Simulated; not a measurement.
Reactions of CH₆OSSi₂, SMILES `CS[Si]O[SiH3]`.

Computed with an electronic-structure code on PBE0-D4/def2-TZVP structures; ΔE is electronic, products minus reactants. CCSD(T)/CBS adds triple-zeta CCSD(T) − MP2 to the extrapolated MP2 energy (def2 sets, frozen cores). This one scheme is used for every species. DFT in def2-TZVPP. def2 core potentials past Kr. For As, Ge, Hf outer-core shells are correlated without core-valence functions, which leaves a few kJ/mol of doubt a bond. Scalar relativity is left out up to krypton. One conformer a species, not always the lowest.

| reaction | PBE0-D4 (kJ/mol) | B2PLYP (kJ/mol) |
| --- | --- | --- |
| `CS[Si]O[SiH3]` + `S[SiH2]S` → `[SiH3]O[Si]S` + `CS[SiH2]S` | -4 | -4 |
| `CS[Si]O[SiH3]` + `C[O][Ge][SH]` → `C[O][Ge][S]C` + `[SiH3]O[Si]S` | 2 | 0 |
| `CS[Si]O[SiH3]` + `[OH][Al]([OH])[O][SiH3]` → `[OH][Al]([O][SiH3])[O][SiH3]` + `CS[Si]O` | -16 | -16 |
| `CS[Si]O[SiH3]` + `CCC` → `CC[Si]O[SiH3]` + `CSC` | 130 | 131 |
| `CS[Si]O[SiH3]` + `CB(N)S` → `CS[Si]N` + `CB(S)O[SiH3]` | 22 | 25 |
| `CS[Si]O[SiH3]` + `N[AsH2]` → `N[AsH][SiH3]` + `CS[Si]O` | 54 | 71 |
| `CS[Si]O[SiH3]` + `CC` → `CC[Si]O[SiH3]` + CH₃SH | 129 | 130 |
| `CS[Si]O[SiH3]` + `[OH][Hf]([Cl])([Cl])[Cl]` → `[SiH3][O][Hf]([Cl])([Cl])[Cl]` + `CS[Si]O` | -19 | -20 |
| `CS[Si]O[SiH3]` + `CC(C)=O` → `C[Si]SC` + `CC(=O)O[SiH3]` | 83 | 96 |
| `CS[Si]O[SiH3]` + `[SiH3]OBO[SiH3]` → `[SiH3]O[Si]O[SiH3]` + `CSBO[SiH3]` | 10 | 5 |

Q: Give the CCSD(T)/CBS values in the same order. (Best estimate.)

A: The calculation gave: -4, 0, -16, 126, 23, 66, 123, -20, 95, 5 kJ/mol.

Largest T1 diagnostic: 0.015, for `C[O][Ge][SH]`.

Wall times of runs on species here (6 to 13 atoms): PBE0-D4/def2-TZVPP single point (27 runs), 0.35 to 6 s each on 2 to 8 threads, plus one NVIDIA H100 GPU for one of the runs; PBE0-D4/def2-TZVP vibrational analysis (24 runs), 7.5 s to 3.1 min each on 2 to 8 threads, plus one NVIDIA H100 GPU for one of the runs. They ran on various AMD EPYC, Arm Neoverse and Intel Xeon processors (where recorded). Some hosts and some GPUs were shared, and the program was a development build.
